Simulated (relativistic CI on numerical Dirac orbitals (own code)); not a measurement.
**Md31+: computed level list**

Method of calculation: Dirac-Coulomb-Breit CI, orbitals from a KLI potential per configuration, a model potential for QED, unscaled Slater integrals (own radial code, finite nucleus).

CI space (outside the closed core [Kr] 4d10 4f14): 5s2 5p6 5d2, 5s2 5p6 5d 5f, 5s2 5p5 5d3, 5s2 5p6 5d 5g, 5s2 5p6 5d 6s, 5s 5p6 5d3, 5s2 5p5 5d2 5f, 5s2 5p6 5d 6p, 5s2 5p6 5f 6s, 5s2 5p5 5d2 5g, 5s 5p6 5d2 5f, 5s2 5p6 6s 6p, 5s2 5p6 5d 6d, 5s2 5p6 5f 5g, 5s2 5p5 5d2 6s, 5s 5p6 5d2 5g, 5s2 5p6 5d 6f, 5s2 5p6 5g 6p, 5s2 5p6 5d 7s, 5s2 5p5 5d2 6p, 5s2 5p6 5f2, 5s2 5p5 5f3, 5s2 5p6 5g2, 5s2 5p5 5f 5g2, 5s2 5p6 6s2, 5s2 5p5 5f 6s2, 5p6 5d4, 5p5 5d5, 5p5 5d4 5f, 5s2 5p6 5f 6p, 5s2 5p5 5f2 6p, 5s2 5p6 5g 6s, 5s2 5p5 5f 5g 6s, 5s2 5p6 6p2, 5s2 5p5 5f 6p2. Double excitations out of closed p, d and f shells are left out; levels of such configurations are missing from the list, as are those of other unlisted configurations, and high levels can miss mixing partners. These lack a partner that the ground configuration has and come out too high: 5s2 5p5 5d2 5g, 5s 5p6 5d2 5f, 5s2 5p5 5d2 6s, 5s 5p6 5d2 5g, 5s2 5p5 5d2 6p.

The lowest level is 5s2 5p6 5d2 3F_2, with 73 % of that term; Hund's rules for 5s2 5p6 5d2 give 3F with J = 2, in agreement.

```tsv
No.	Configuration	Term	J	E (eV)	%	Next component (%)	Landé g
1	5s2 5p6 5d2	3F	2	0.000	73	23 1D	0.769
2	5s2 5p6 5d2	3P	0	6.152	70	29 1S	
3	5s2 5p6 5d2	3F	3	20.054	99	1 5s2 5p5 5d2 5f 3F	1.081
4	5s2 5p6 5d2	3P	2	22.806	49	29 1D	1.176
5	5s2 5p6 5d2	3P	1	23.758	99	1 5s2 5p5 5d2 5f 3P	1.499
6	5s2 5p6 5d2	1G	4	23.858	70	29 3F	1.070
7	5s2 5p6 5d2	3F	4	42.379	70	29 1G	1.174
8	5s2 5p6 5d2	1D	2	44.513	47	46 3P	1.212
9	5s2 5p6 5d2	1S	0	51.478	70	29 3P	
10	5p5 5d3(2D)	3D°	2	129.652	27	20 5F°	1.109
11	5p5 5d3(4F)	5D°	1	131.111	29	21 3P°	1.011
12	5p5 5d3(4F)	5D°	0	132.166	52	42 3P°	
13	5p5 5d3(2D)	3F°	3	133.379	25	17 3G°	1.070
14	5p5 5d3(4F)	5F°	3	146.579	37	27 5D°	1.296
15	5p5 5d3(4P)	5S°	2	148.271	31	21 3P°	1.593
16	5p5 5d3(4F)	5G°	4	148.570	31	26 5F°	1.205
17	5p5 5d3(2G)	3F°	2	150.106	39	36 5D°	1.056
18	5p5 5d3(4F)	5D°	1	150.639	40	35 3D°	0.975
19	5p5 5d3(2F)	3G°	5	151.279	31	30 3H°	1.162
20	5p5 5d3(4P)	3P°	0	151.549	40	36 5D°	
21	5p5 5d3(4F)	3G°	3	151.605	44	26 3F°	1.015
22	5p5 5d3(2G)	3F°	4	151.716	31	18 1G°	1.112
23	5p5 5d3(2G)	3H°	6	152.028	44	24 3I°	1.123
24	5p5 5d3(4F)	3G°	4	154.187	31	21 3F°	1.104
25	5p5 5d3(4P)	3D°	2	154.599	32	24 1D°	1.203
26	5p5 5d3(2P)	3S°	1	154.625	33	27 3P°	1.632
27	5p5 5d3(4F)	3G°	3	154.925	25	20 5D°	1.162
28	5p5 5d3(2G)	3G°	5	157.364	32	29 1H°	1.083
29	5p5 5d3(2D)	3F°	4	159.115	32	26 5D°	1.213
30	5p5 5d3(2D)	3P°	2	160.364	34	20 3D°	1.264
```

Energies count from the lowest computed level; ° marks odd parity. Percentages are summed over parent terms; the parents shown are those of the largest component, closed shells are left out there.

The mean weight of the leading LS term, summed over parents, in these 30 levels is 46 %, and that of the leading jj configuration (from the same eigenvectors) 97 %, so jj coupling describes them better and the LS labels are nominal.

At this charge energies of transitions that change n are usually good to better than 1 %, and those within a shell (Δn = 0) to a few per cent. Terms inside the open d or f shell come out 10 to 20 % too wide with unscaled integrals.

LS names give the leading component of a level, which can be under half, so a name can repeat, a term be missing and a line seem to break the LS rules.

Run time: the calculation behind this took 8.2 s on one thread of Intel Xeon 6975P-C (Granite Rapids). The host was shared with other jobs, which can slow a run.
